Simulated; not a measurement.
Problem. Ionisation of the dubnium ion Db3+, [Rn] 5f14 6d2, to [Rn] 5f14 6d1 as the strength of local exchange is varied. All-electron calculation, scalar-relativistic Kohn-Sham, Slater X-alpha exchange (alpha = 2/3 is LDA exchange), no correlation, spin-polarised, spherical densities, finite nucleus; open shells are filled with parallel spins first (spin-orbit coupling, left out, can overturn this in heavy ions); Fermi nuclear charge, rms radius 5.96 fm (estimated from 0.836 A^(1/3) + 0.57 fm). Program: a radial shooting solver on a logarithmic mesh with Libxc functionals.

| alpha | E(Db3+) (hartree) | exchange (hartree) | IE (eV) | -e of the level emptied (eV) | <r> of it (bohr) |
|---|---|---|---|---|---|
| 0.826 | -39555.0898 | -712.1832 | 34.851 | 29.638 (6d) | 2.007 |
| 0.901 | -39620.5158 | -778.1779 | 36.094 | 30.841 (6d) | 1.974 |
| 0.992 | -39700.0498 | -858.5475 | 37.637 | 32.339 (6d) | 1.936 |
| 0.996 | -39703.5496 | -862.0877 | 37.706 | 32.406 (6d) | 1.935 |
| ? | -39416.7574 | -573.0045 | 32.303 | 27.182 (6d) | 2.082 |

Which alpha was used in the last row?

Solution. alpha = 0.667. NIST Atomic Spectra Database: 33 +/- 1.7 eV (theoretical). The Delta-SCF value meets it near alpha = 0.71. Open shells are spherical and high-spin; term and fine-structure splittings are not resolved. Spin-orbit splitting is averaged out at the scalar-relativistic level.

Run times: 10 timed runs behind this took 0.36 to 0.4 s of wall time each (median 0.38 s), on one thread (processor not recorded).
